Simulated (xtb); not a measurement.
xtb input:

```bash
xtb mol.xyz --gfnff --opt tight --chrg -1 --uhf 0
```
mol.xyz:
```
7

F     -1.05585906    -0.76533422    -0.06923372
O      0.75895965     0.15060829    -1.57133207
H      0.76047728     1.02197646    -1.16283373
H      0.01375699    -0.30736923    -1.04543384
O      0.24135881     0.57446761     1.63692393
H      1.10263810     0.32849352     1.28500004
H     -0.37668857     0.04430007     1.02163606
```

**Question.** Predict the final energy.

**Answer.** -1.59455 Eh (GFN-FF).

It need not be the lowest isomer of its formula.
